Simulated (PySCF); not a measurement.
[Mo(NCH)6]3+: Mo(III) (d3), charge +3. The structure is a model geometry with rigid ligands and bond lengths from ionic radii, not a minimum; coordination octahedral, point group Oh, metal–donor distances 2.11 Å.

The d shell alone is too small an active space for [Mo(NCH)6]3+ (an active orbital has only 0.66 squared overlap with the free ion's shell): its levels, fitted parameters, g values and moments show what this model gives and aren't sound predictions.

Method (PySCF 2.14, density fitting): CASSCF(3,5) with orbitals averaged over all microstates of the shell, strongly contracted NEVPT2 on the averaged canonical orbitals; basis x2c-TZVPall on the metal, x2c-SVPall elsewhere; spin-free X2C; gas phase; spin-orbit coupling by state interaction with the mean-field operator over all roots.

CASSCF energies above the lowest CASSCF root:

```csv
state,CASSCF / cm⁻¹
4A2g,0
2Eg,13065
2T1g,13498
2T2g,20958
4T2g,32935
4T1g,40410
2A1g,43186
2T2g,45366
2T1g,45719
2Eg,47168
2T1g,50749
2T2g,54673
2A2g,56606
2Eg,66099
4T1g,68241
2T1g,78072
2T2g,79942
2T1g,84493
2T2g,98473
2Eg,115946
```

Q: How does dynamic correlation (SC-NEVPT2) move these states?

A: 
```tsv
state	NEVPT2 / cm⁻¹	shift / cm⁻¹
4A2g	0	0
2Eg	11402	-1663
2T1g	11720	-1778
2T2g	18244	-2714
4T2g	36419	+3484
4T1g	42123	+1713
2A1g	45367	+2181
2T2g	46948	+1582
2T1g	47239	+1520
2Eg	48437	+1269
2T1g	51013	+264
2T2g	53457	-1216
2A2g	55246	-1359
2Eg	62896	-3203
4T1g	74033	+5792
2T1g	82623	+4551
2T2g	83668	+3726
2T1g	86960	+2467
2T2g	97011	-1462
2Eg	121242	+5296
```

The geometry is a model, and the complex may not exist in this form. NEVPT2 on the d shell alone tends to put d–d bands too high for such charged or covalently bound ions.

Timing: the PySCF run behind this (19 atoms in its input) took 59 s (wall time) on one thread of Arm Neoverse V1, with a peak memory of 0.81 GiB. The host was shared with other jobs, which can slow a run.
